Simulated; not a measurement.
# Nudged elastic band run: AlBClH$_{6}$NO

The input (input.yaml):

```yaml
crystal:
  periodic: [false, false, false]
  atoms:
    - { symbol: B, position_ang: [-0.836729, -0.228583, 0.559253] }
    - { symbol: H, position_ang: [-1.15365, -1.370373, 0.768208] }
    - { symbol: Cl, position_ang: [2.771055, 1.281797, 0.305458] }
    - { symbol: "N", position_ang: [-1.206711, 0.482683, -0.562191] }
    - { symbol: H, position_ang: [-1.752129, 0.071395, -1.30629] }
    - { symbol: H, position_ang: [-0.935815, 1.451235, -0.707913] }
    - { symbol: O, position_ang: [-0.041329, 0.427303, 1.530983] }
    - { symbol: Al, position_ang: [1.06687, 2.062103, 1.347513] }
    - { symbol: H, position_ang: [1.292963, 2.350301, 2.89469] }
    - { symbol: H, position_ang: [0.099571, 2.94655, 0.436474] }
    - { symbol: H, position_ang: [0.163305, -0.108112, 2.306213] }
basis:
  gaussian: { orbitals: def2-SVP }
hamiltonian:
  xc: pbe0
  dispersion: d4
neb:
  order_check: false
  images: 7
  f_tol: 0.05
  max_iterations: 60
  final_atoms:
    - { symbol: B, position_ang: [-0.45962774, 1.07687461, -0.02493268] }
    - { symbol: H, position_ang: [0.3391519, -1.34648738, 1.96240769] }
    - { symbol: Cl, position_ang: [1.37088025, 0.5838579, -0.10587566] }
    - { symbol: "N", position_ang: [-1.32470603, 0.4017844, -0.8789189] }
    - { symbol: H, position_ang: [-1.04192544, -0.32339123, -1.52033662] }
    - { symbol: H, position_ang: [-2.31293082, 0.61648068, -0.87594883] }
    - { symbol: O, position_ang: [-0.66643511, 2.02901717, 0.86702087] }
    - { symbol: Al, position_ang: [0.92138674, 2.4057158, 1.60870668] }
    - { symbol: H, position_ang: [1.19902162, 1.75096026, 3.02120212] }
    - { symbol: H, position_ang: [1.64871063, 3.69832071, 1.05777243] }
    - { symbol: H, position_ang: [-0.20612499, -1.52683392, 2.46130089] }
  initial_path:
    images:
      - { positions_ang: [[-0.836729, -0.228583, 0.559253], [-1.15365, -1.370373, 0.768208], [2.771055, 1.281797, 0.305458], [-1.206711, 0.482683, -0.562191], [-1.752129, 0.071395, -1.30629], [-0.935815, 1.451235, -0.707913], [-0.041329, 0.427303, 1.530983], [1.06687, 2.062103, 1.347513], [1.292963, 2.350301, 2.89469], [0.099571, 2.94655, 0.436474], [0.163305, -0.108112, 2.306213]] }
      - { positions_ang: [[-0.6089977, -0.18427786, 0.43924511], [-0.90868667, -1.01109214, 0.97478758], [2.53136055, 0.91851871, 0.0860603], [-1.18617537, 0.34444178, -0.64742387], [-1.77272491, -0.16049109, -1.19417961], [-1.01047729, 1.26408834, -0.93598463], [0.00185374, 0.72126835, 1.27513882], [0.93100799, 2.10283543, 1.54281871], [1.16983404, 2.07064595, 2.99584355], [0.22213301, 3.15075448, 0.92209433], [0.09827362, 0.14960703, 2.11399771]] }
      - { positions_ang: [[-0.38126639, -0.13997272, 0.31923721], [-0.66372334, -0.65181127, 1.18136715], [2.29166609, 0.55524043, -0.13333739], [-1.16563975, 0.20620056, -0.73265673], [-1.79332082, -0.39237718, -1.08206921], [-1.08513959, 1.07694169, -1.16405626], [0.04503647, 1.01523371, 1.01929464], [0.79514598, 2.14356786, 1.73812442], [1.04670508, 1.79099091, 3.09699709], [0.34469503, 3.35495895, 1.40771466], [0.03324223, 0.40732606, 1.92178243]] }
      - { positions_ang: [[-0.15353509, -0.09566758, 0.19922932], [-0.41876, -0.29253041, 1.38794673], [2.05197164, 0.19196214, -0.35273509], [-1.14510412, 0.06795935, -0.8178896], [-1.81391673, -0.62426327, -0.96995882], [-1.15980188, 0.88979503, -1.3921279], [0.08821921, 1.30919906, 0.76345046], [0.65928397, 2.18430029, 1.93343012], [0.92357611, 1.51133586, 3.19815064], [0.46725704, 3.55916343, 1.89333498], [-0.03178915, 0.66504509, 1.72956714]] }
      - { positions_ang: [[0.07419621, -0.05136244, 0.07922142], [-0.17379667, 0.06675045, 1.5945263], [1.81227718, -0.17131615, -0.57213278], [-1.12456849, -0.07028187, -0.90312247], [-1.83451264, -0.85614936, -0.85784842], [-1.23446417, 0.70264837, -1.62019953], [0.13140195, 1.60316442, 0.50760629], [0.52342196, 2.22503272, 2.12873583], [0.80044715, 1.23168081, 3.29930419], [0.58981905, 3.7633679, 2.37895531], [-0.09682053, 0.92276412, 1.53735186]] }
      - { positions_ang: [[-0.05925977, 0.23069683, 0.0531829], [-0.04555953, -0.28655901, 1.68649665], [1.70192795, 0.01747737, -0.4555685], [-1.17460288, 0.0477347, -0.89707158], [-1.63636584, -0.72295983, -1.02347047], [-1.50408084, 0.68110645, -1.43413685], [-0.06805732, 1.70962761, 0.59745993], [0.62291316, 2.27020349, 1.99872855], [0.90009077, 1.36150068, 3.22977867], [0.85454195, 3.74710611, 2.04865959], [-0.12414665, 0.31036461, 1.76833912]] }
      - { positions_ang: [[-0.19271576, 0.51275609, 0.02714437], [0.08267762, -0.63986846, 1.77846699], [1.59157872, 0.20627088, -0.33900422], [-1.22463726, 0.16575126, -0.89102069], [-1.43821904, -0.58977029, -1.18909252], [-1.7736975, 0.65956453, -1.24807418], [-0.26751658, 1.81609079, 0.68731358], [0.72240435, 2.31537426, 1.86872126], [0.99973438, 1.49132054, 3.16025316], [1.11926484, 3.73084431, 1.71836387], [-0.15147276, -0.3020349, 1.99932638]] }
      - { positions_ang: [[-0.32617175, 0.79481535, 0.00110585], [0.21091476, -0.99317792, 1.87043734], [1.48122948, 0.39506439, -0.22243994], [-1.27467165, 0.28376783, -0.88496979], [-1.24007224, -0.45658076, -1.35471457], [-2.04331416, 0.6380226, -1.06201151], [-0.46697585, 1.92255398, 0.77716722], [0.82189555, 2.36054503, 1.73871397], [1.099378, 1.6211404, 3.09072764], [1.38398774, 3.71458251, 1.38806815], [-0.17879888, -0.91443441, 2.23031363]] }
      - { positions_ang: [[-0.45962774, 1.07687461, -0.02493268], [0.3391519, -1.34648738, 1.96240769], [1.37088025, 0.5838579, -0.10587566], [-1.32470603, 0.4017844, -0.8789189], [-1.04192544, -0.32339123, -1.52033662], [-2.31293082, 0.61648068, -0.87594883], [-0.66643511, 2.02901717, 0.86702087], [0.92138674, 2.4057158, 1.60870668], [1.19902162, 1.75096026, 3.02120212], [1.64871063, 3.69832071, 1.05777243], [-0.20612499, -1.52683392, 2.46130089]] }
```

Run as:

```bash
$ dft run input.yaml --threads 4 --pin off --max-ram 5120MiB --backend cpu --events-out ev --progress --plain --runs-dir out
```

Output, in part (warnings, iteration lines):

```
NEB end point (image 0): max|allowed force component| = 2.315e-2 eV/Å (the criterion of neb.relax_end_points is 1.000e-2)
NEB end point (image 8): max|allowed force component| = 1.356e-2 eV/Å (the criterion of neb.relax_end_points is 1.000e-2)
NEB iter   1: max|band force component| = 2.309e1 eV/Å  barrier→ = 7.9759 eV  barrier← = 7.4407 eV  Δτ_max = 0.2000 Å  (243 SCF iters)
NEB iter   2: max|band force component| = 5.538e0 eV/Å  barrier→ = 5.0947 eV  barrier← = 4.5595 eV  Δτ_max = 0.2000 Å  (214 SCF iters)
NEB iter   3: max|band force component| = 3.355e0 eV/Å  barrier→ = 3.9019 eV  barrier← = 3.3667 eV  Δτ_max = 0.2000 Å  (203 SCF iters)
NEB iter   4: max|band force component| = 1.987e0 eV/Å  barrier→ = 3.5185 eV  barrier← = 2.9833 eV  Δτ_max = 0.1994 Å  (205 SCF iters)
NEB iter   5: max|band force component| = 9.881e-1 eV/Å  barrier→ = 3.1780 eV  barrier← = 2.6428 eV  Δτ_max = 0.2000 Å  (205 SCF iters)
NEB iter   6: max|band force component| = 9.751e-1 eV/Å  barrier→ = 2.8665 eV  barrier← = 2.3313 eV  Δτ_max = 0.1010 Å  (206 SCF iters)
NEB iter   7: max|band force component| = 8.671e-1 eV/Å  barrier→ = 2.6188 eV  barrier← = 2.0836 eV  Δτ_max = 0.1006 Å  (207 SCF iters)
NEB iter   8: max|band force component| = 1.043e0 eV/Å  barrier→ = 2.4404 eV  barrier← = 1.9051 eV  Δτ_max = 0.0996 Å  (209 SCF iters)
NEB iter   9: max|band force component| = 7.466e-1 eV/Å  barrier→ = 2.2376 eV  barrier← = 1.7024 eV  Δτ_max = 0.1001 Å  (207 SCF iters)
NEB iter  10: max|band force component| = 5.242e-1 eV/Å  barrier→ = 2.0440 eV  barrier← = 1.5088 eV  Δτ_max = 0.0999 Å  (209 SCF iters)
NEB iter  11: max|band force component| = 7.079e-1 eV/Å  barrier→ = 1.8784 eV  barrier← = 1.3432 eV  Δτ_max = 0.1006 Å  (209 SCF iters)
NEB iter  12: max|band force component| = 7.707e-1 eV/Å  barrier→ = 1.9113 eV  barrier← = 1.3761 eV  Δτ_max = 0.1004 Å  (207 SCF iters)
NEB iter  13: max|band force component| = 8.956e-1 eV/Å  barrier→ = 1.9538 eV  barrier← = 1.4186 eV  Δτ_max = 0.1001 Å  (200 SCF iters)
NEB iter  14: max|band force component| = 9.044e-1 eV/Å  barrier→ = 1.9878 eV  barrier← = 1.4526 eV  Δτ_max = 0.1003 Å  (208 SCF iters)
NEB iter  15: max|band force component| = 8.939e-1 eV/Å  barrier→ = 2.0049 eV  barrier← = 1.4697 eV  Δτ_max = 0.1002 Å  (199 SCF iters)
NEB iter  16: max|band force component| = 8.662e-1 eV/Å  barrier→ = 2.0701 eV  barrier← = 1.5349 eV  Δτ_max = 0.0997 Å  (202 SCF iters)
NEB iter  17: max|band force component| = 7.655e-1 eV/Å  barrier→ = 2.1508 eV  barrier← = 1.6156 eV  Δτ_max = 0.1008 Å  (203 SCF iters)
NEB iter  18: max|band force component| = 6.452e-1 eV/Å  barrier→ = 2.0707 eV  barrier← = 1.5355 eV  Δτ_max = 0.1007 Å  (205 SCF iters)
NEB iter  19: max|band force component| = 6.010e-1 eV/Å  barrier→ = 1.8821 eV  barrier← = 1.3469 eV  Δτ_max = 0.1005 Å  (209 SCF iters)
NEB iter  20: max|band force component| = 7.145e-1 eV/Å  barrier→ = 1.7483 eV  barrier← = 1.2131 eV  CI = image 5  Δτ_max = 0.0998 Å  (194 SCF iters)
NEB iter  21: max|band force component| = 1.196e0 eV/Å  barrier→ = 1.8274 eV  barrier← = 1.2922 eV  CI = image 5  Δτ_max = 0.0501 Å  (200 SCF iters)
NEB iter  22: max|band force component| = 1.234e0 eV/Å  barrier→ = 1.8773 eV  barrier← = 1.3421 eV  CI = image 5  Δτ_max = 0.1001 Å  (205 SCF iters)
NEB iter  23: max|band force component| = 1.320e0 eV/Å  barrier→ = 1.9649 eV  barrier← = 1.4297 eV  CI = image 5  Δτ_max = 0.1997 Å  (208 SCF iters)
NEB iter  24: max|band force component| = 1.159e0 eV/Å  barrier→ = 2.2046 eV  barrier← = 1.6694 eV  CI = image 5  Δτ_max = 0.1997 Å  (204 SCF iters)
NEB iter  25: max|band force component| = 1.525e0 eV/Å  barrier→ = 2.5717 eV  barrier← = 2.0365 eV  CI = image 5  Δτ_max = 0.2000 Å  (203 SCF iters)
NEB iter  26: max|band force component| = 1.219e0 eV/Å  barrier→ = 2.7582 eV  barrier← = 2.2230 eV  CI = image 5  Δτ_max = 0.1990 Å  (199 SCF iters)
NEB iter  27: max|band force component| = 1.837e0 eV/Å  barrier→ = 2.9632 eV  barrier← = 2.4280 eV  CI = image 5  Δτ_max = 0.1003 Å  (203 SCF iters)
NEB iter  28: max|band force component| = 2.671e0 eV/Å  barrier→ = 2.7935 eV  barrier← = 2.2583 eV  CI = image 5  Δτ_max = 0.0500 Å  (211 SCF iters)
NEB iter  29: max|band force component| = 1.722e0 eV/Å  barrier→ = 2.7721 eV  barrier← = 2.2369 eV  CI = image 5  Δτ_max = 0.1001 Å  (213 SCF iters)
NEB iter  30: max|band force component| = 7.042e-1 eV/Å  barrier→ = 2.7073 eV  barrier← = 2.1721 eV  CI = image 5  Δτ_max = 0.2000 Å  (196 SCF iters)
NEB iter  31: max|band force component| = 6.575e-1 eV/Å  barrier→ = 2.6047 eV  barrier← = 2.0695 eV  CI = image 5  Δτ_max = 0.2000 Å  (193 SCF iters)
NEB iter  32: max|band force component| = 9.169e-1 eV/Å  barrier→ = 2.5277 eV  barrier← = 1.9925 eV  CI = image 5  Δτ_max = 0.1004 Å  (209 SCF iters)
NEB iter  33: max|band force component| = 3.512e-1 eV/Å  barrier→ = 2.4999 eV  barrier← = 1.9647 eV  CI = image 5  Δτ_max = 0.1996 Å  (210 SCF iters)
NEB iter  34: max|band force component| = 3.739e-1 eV/Å  barrier→ = 2.4807 eV  barrier← = 1.9455 eV  CI = image 5  Δτ_max = 0.0997 Å  (209 SCF iters)
NEB iter  35: max|band force component| = 4.704e-1 eV/Å  barrier→ = 2.4679 eV  barrier← = 1.9327 eV  CI = image 5  Δτ_max = 0.0503 Å  (206 SCF iters)
NEB iter  36: max|band force component| = 3.390e-1 eV/Å  barrier→ = 2.4610 eV  barrier← = 1.9258 eV  CI = image 5  Δτ_max = 0.0502 Å  (211 SCF iters)
NEB iter  37: max|band force component| = 2.273e-1 eV/Å  barrier→ = 2.4541 eV  barrier← = 1.9189 eV  CI = image 5  Δτ_max = 0.0510 Å  (208 SCF iters)
NEB iter  38: max|band force component| = 1.941e-1 eV/Å  barrier→ = 2.4467 eV  barrier← = 1.9115 eV  CI = image 5  Δτ_max = 0.0510 Å  (209 SCF iters)
NEB iter  39: max|band force component| = 1.889e-1 eV/Å  barrier→ = 2.4423 eV  barrier← = 1.9071 eV  CI = image 5  Δτ_max = 0.0503 Å  (206 SCF iters)
NEB iter  40: max|band force component| = 2.604e-1 eV/Å  barrier→ = 2.4406 eV  barrier← = 1.9054 eV  CI = image 5  Δτ_max = 0.0250 Å  (205 SCF iters)
NEB iter  41: max|band force component| = 2.308e-1 eV/Å  barrier→ = 2.4402 eV  barrier← = 1.9050 eV  CI = image 5  Δτ_max = 0.0250 Å  (187 SCF iters)
NEB iter  42: max|band force component| = 2.117e-1 eV/Å  barrier→ = 2.4401 eV  barrier← = 1.9049 eV  CI = image 5  Δτ_max = 0.0501 Å  (187 SCF iters)
NEB iter  43: max|band force component| = 2.017e-1 eV/Å  barrier→ = 2.4400 eV  barrier← = 1.9047 eV  CI = image 5  Δτ_max = 0.0992 Å  (185 SCF iters)
NEB iter  44: max|band force component| = 2.688e-1 eV/Å  barrier→ = 2.4399 eV  barrier← = 1.9047 eV  CI = image 5  Δτ_max = 0.0983 Å  (191 SCF iters)
NEB iter  45: max|band force component| = 3.441e-1 eV/Å  barrier→ = 2.4398 eV  barrier← = 1.9046 eV  CI = image 5  Δτ_max = 0.0981 Å  (191 SCF iters)
NEB iter  46: max|band force component| = 4.370e-1 eV/Å  barrier→ = 2.4398 eV  barrier← = 1.9046 eV  CI = image 5  Δτ_max = 0.0994 Å  (184 SCF iters)
NEB iter  47: max|band force component| = 4.461e-1 eV/Å  barrier→ = 2.4398 eV  barrier← = 1.9046 eV  CI = image 5  Δτ_max = 0.0988 Å  (191 SCF iters)
NEB iter  48: max|band force component| = 3.485e-1 eV/Å  barrier→ = 2.4398 eV  barrier← = 1.9046 eV  CI = image 5  Δτ_max = 0.1001 Å  (196 SCF iters)
NEB iter  49: max|band force component| = 4.496e-1 eV/Å  barrier→ = 2.4398 eV  barrier← = 1.9046 eV  CI = image 5  Δτ_max = 0.0501 Å  (189 SCF iters)
NEB iter  50: max|band force component| = 2.719e-1 eV/Å  barrier→ = 2.4398 eV  barrier← = 1.9045 eV  CI = image 5  Δτ_max = 0.0498 Å  (185 SCF iters)
NEB iter  51: max|band force component| = 2.280e-1 eV/Å  barrier→ = 2.4398 eV  barrier← = 1.9045 eV  CI = image 5  Δτ_max = 0.0501 Å  (173 SCF iters)
NEB iter  52: max|band force component| = 1.864e-1 eV/Å  barrier→ = 2.4398 eV  barrier← = 1.9045 eV  CI = image 5  Δτ_max = 0.0999 Å  (172 SCF iters)
NEB iter  53: max|band force component| = 1.190e-1 eV/Å  barrier→ = 2.4398 eV  barrier← = 1.9045 eV  CI = image 5  Δτ_max = 0.1980 Å  (182 SCF iters)
NEB iter  54: max|band force component| = 2.522e-1 eV/Å  barrier→ = 2.4398 eV  barrier← = 1.9045 eV  CI = image 5  Δτ_max = 0.1001 Å  (176 SCF iters)
NEB iter  55: max|band force component| = 2.349e-1 eV/Å  barrier→ = 2.4398 eV  barrier← = 1.9045 eV  CI = image 5  Δτ_max = 0.1006 Å  (181 SCF iters)
NEB iter  56: max|band force component| = 4.377e-1 eV/Å  barrier→ = 2.4398 eV  barrier← = 1.9045 eV  CI = image 5  Δτ_max = 0.0502 Å  (178 SCF iters)
NEB iter  57: max|band force component| = 2.516e-1 eV/Å  barrier→ = 2.4398 eV  barrier← = 1.9045 eV  CI = image 5  Δτ_max = 0.0501 Å  (173 SCF iters)
NEB iter  58: max|band force component| = 1.779e-1 eV/Å  barrier→ = 2.4398 eV  barrier← = 1.9045 eV  CI = image 5  Δτ_max = 0.0500 Å  (175 SCF iters)
NEB iter  59: max|band force component| = 1.441e-1 eV/Å  barrier→ = 2.4398 eV  barrier← = 1.9045 eV  CI = image 5  Δτ_max = 0.0501 Å  (176 SCF iters)
NEB iter  60: max|band force component| = 1.423e-1 eV/Å  barrier→ = 2.4398 eV  barrier← = 1.9045 eV  CI = image 5  Δτ_max = 0.0500 Å  (176 SCF iters)
Error: NEB band did not converge after 60 iterations: max|band force component| = 1.42e-1 eV/Å (threshold 5.0e-2); raise `neb.max_iterations` in a new run, which can start from the last band evaluated (`neb.initial_path`, with `crystal.atoms` and `neb.final_atoms` set to its first and last images), …
```

The run ended unconverged. The band didn't meet its force threshold, so its energies are provisional: the largest band force was still 0.14 eV/Å, and over the last iterations the top stayed at 2.44 eV. Neighbouring images lie up to 2.4 Å apart, so the band is torn or far too coarse. The orbitals stay closed-shell, which can raise the energy where a bond breaks towards radicals; this wasn't checked here.

Final band (atoms are numbered from 1 in the order of the input):

```json
{"image": "0", "path coordinate (Å)": "0.00", "energy (kcal/mol)": "0.0", "B1–H2 (Å)": "1.20", "O7–H11 (Å)": "0.96", "B1–Cl3 (Å)": "3.92"}
{"image": "1", "path coordinate (Å)": "1.75", "energy (kcal/mol)": "2.6", "B1–H2 (Å)": "1.21", "O7–H11 (Å)": "0.97", "B1–Cl3 (Å)": "4.35"}
{"image": "2", "path coordinate (Å)": "3.51", "energy (kcal/mol)": "2.1", "B1–H2 (Å)": "1.20", "O7–H11 (Å)": "0.96", "B1–Cl3 (Å)": "3.52"}
{"image": "3", "path coordinate (Å)": "5.26", "energy (kcal/mol)": "20.5", "B1–H2 (Å)": "1.21", "O7–H11 (Å)": "0.97", "B1–Cl3 (Å)": "2.97"}
{"image": "4", "path coordinate (Å)": "7.01", "energy (kcal/mol)": "3.8", "B1–H2 (Å)": "1.20", "O7–H11 (Å)": "0.97", "B1–Cl3 (Å)": "3.09"}
{"image": "5", "path coordinate (Å)": "8.76", "energy (kcal/mol)": "56.3", "B1–H2 (Å)": "1.42", "O7–H11 (Å)": "1.28", "B1–Cl3 (Å)": "1.97"}
{"image": "6", "path coordinate (Å)": "11.19", "energy (kcal/mol)": "12.3", "B1–H2 (Å)": "3.56", "O7–H11 (Å)": "2.58", "B1–Cl3 (Å)": "1.90"}
{"image": "7", "path coordinate (Å)": "13.61", "energy (kcal/mol)": "12.2", "B1–H2 (Å)": "3.69", "O7–H11 (Å)": "2.59", "B1–Cl3 (Å)": "1.89"}
{"image": "8", "path coordinate (Å)": "16.04", "energy (kcal/mol)": "12.3", "B1–H2 (Å)": "3.23", "O7–H11 (Å)": "3.92", "B1–Cl3 (Å)": "1.90"}
```

Time of the run: 12 min on 4 threads of Arm Neoverse V1 (shared host), peak memory 0.26 GiB.
